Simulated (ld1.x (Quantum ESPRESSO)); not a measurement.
## Rb (Z = 37): PAW pseudisation with LDA (PZ), scalar-relativistic reference atom.

* Element: rubidium
* Generator: ld1.x (Quantum ESPRESSO) 7.5
* Type: PAW
* Functional: LDA (PZ)
* Relativity: scalar-relativistic
* Frozen core: [Ar] 3d10
* Valence charge: 9
* Reference configuration: 4s2 4p6 5s1 5p0
* Partial waves: 4s (bound): rcut 1.48, rcutus 1.68 bohr; 5s (bound): rcut 1.48, rcutus 1.68 bohr; 4p (bound): rcut 1.88, rcutus 2.32 bohr; 5p (bound, empty): rcut 1.88, rcutus 2.32 bohr; 4d channel at 0.4 Ry: rcut 2.04, rcutus 2.32 bohr; 4d channel at 2.6 Ry: rcut 2.04, rcutus 2.32 bohr
* Local potential: all-electron potential smoothed inside 1.64 bohr (lloc = -1)
* Core correction: Bessel-smoothed model core inside 2.10 bohr
* Augmentation charge: BESSEL, radius 1.48 bohr

All-electron outer shells of the reference configuration (LDA (PZ), scalar-relativistic, ld1.x):

| shell | level (eV) | outermost node (bohr) | outermost maximum (bohr) |
| --- | --- | --- | --- |
| 3d | -104.21 | – | 0.39 |
| 4s | -31.97 | 0.62 | 1.25 |
| 4p | -16.03 | 0.64 | 1.42 |
| 5s | -2.37 | 1.79 | 4.22 |
| 5p | -0.79 | 2.20 | 6.14 |

Calculated quality:

| Property | Result |
| --- | --- |
| Cutoffs needed | 15 Ry and 25 Ry (the cutoffs (Ry, on a coarse ladder) from which the occupation-weighted sum of valence levels, in a spherical-Bessel basis at the reference potential, stays within 10 and 1 mRy of its value at 400 Ry) |
| Ghost test | no extra level below or beside the all-electron valence levels (s, p, d, f tested) (spherical-Bessel basis up to 400 Ry, 20 bohr box) |
| Configuration tests | test run stopped at test 5 of 7 (negative rho) |
| Lowest eigenvalue of the overlap operator | 0.22 (p channel) |

Generation and tests took about 1.2 s on one core of a shared server CPU.
